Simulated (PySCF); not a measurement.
**Steps of a relaxation of [At5]+**

[At5]+ (triplet). PySCF 2.14.0, UKS B3LYP, At def2-SVP with ECP60; non-relativistic Hamiltonian with scalar-relativistic core potentials where named; density fitting; no spin-orbit coupling. Origin of the start: released along the symmetry-breaking force. Columns: position (Å) and force (eV/Å). Energies are counted from the last step; some of the 28 steps are shown. Forces carry noise of the integration grid, about 0.01 to 0.03 eV/Å.

Run from Python with OMP_NUM_THREADS=4. Where DIIS fails, smearing, a level shift and second-order steps follow.
It took 5.4 min on 4 threads of Intel(R) Xeon(R) Platinum 8375C CPU @ 2.90GHz (Ice Lake), on a shared host, from the converged density of the start.

```xyz
5
step 0  E = 1.038 eV
At    2.7859   -0.0311    0.0000     0.02   -0.25    0.00
At    0.8309    2.6593    0.0000    -0.23    0.09    0.00
At   -2.2302    1.6390    0.0000     0.19    0.08    0.00
At   -2.2566   -1.6398    0.0000    -0.13   -0.09    0.00
At    0.8700   -2.6273    0.0000     0.14    0.17    0.00
```

```xyz
5
step 9  E = 0.104 eV
At    3.2034   -0.5907    0.0000     0.02   -0.04    0.00
At    0.4283    3.2236    0.0000    -0.03    0.00    0.00
At   -1.8786    1.4067    0.0000     0.00    0.03    0.00
At   -2.5010   -1.8330    0.0000    -0.04    0.01    0.00
At    0.7479   -2.2066    0.0000     0.04    0.00    0.00
```

```xyz
5
step 18  E = 0.031 eV
At    3.8563   -1.6532    0.0000    -0.25   -0.08    0.00
At   -0.3630    3.9463    0.0000     0.03    0.16    0.00
At   -2.1318    1.6230    0.0000    -0.01   -0.12    0.00
At   -2.2736   -1.6489    0.0000     0.06   -0.04    0.00
At    0.9122   -2.2671    0.0000     0.17    0.09    0.00
```

Problem. Where does the relaxation end?

Solution. It converges at step 27 in Cs:
```xyz
5
step 27  E = 0
At    3.9393   -2.0338    0.0000
At   -0.7381    4.3079    0.0000
At   -2.0145    1.6332    0.0000
At   -2.1641   -1.5937    0.0000
At    0.9774   -2.3136    0.0000
```

No frequency check is given that shows the relaxed geometry to be a minimum. Open shells may have lower solutions than the one found.
